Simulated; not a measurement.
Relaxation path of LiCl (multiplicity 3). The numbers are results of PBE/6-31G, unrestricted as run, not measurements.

```xyz
2

Li    -0.5628    -0.5266    -0.5803
Cl     0.5628     0.5266     0.5803
```
Charge 0, spin multiplicity 3.

Energy above the end point at the optimiser's evaluations (trial steps that it rejected included):

(evaluation, kcal/mol): (1, 22.41); (2, 13.16); (3, 4.51); (4, 1.00); (5, 0.21); (6, 0.03); (7, 0.01); (8, 0.00); (9, 0.00)

Distances along the way (Å):

| evaluation | Li1–Cl2 |
|---|---|
| 1 | 1.93 |
| 2 | 2.07 |
| 4 | 2.74 |
| 5 | 3.14 |
| 7 | 3.64 |
| 9 | 3.76 |

Outcome: it ends as a complex of Li + Cl (closest contact Li1···Cl2 3.8 Å), SMILES [Cl].[Li]; shallow minimum of a very loose contact (lowest mode 35 cm⁻¹) (C∞v). Which piece holds the spin is not read from the run. Distances between the pieces and their soft modes are only loosely converged. At this level the state lies 102.5 kcal/mol above the end found at multiplicity 1. <S²> = 2.00.
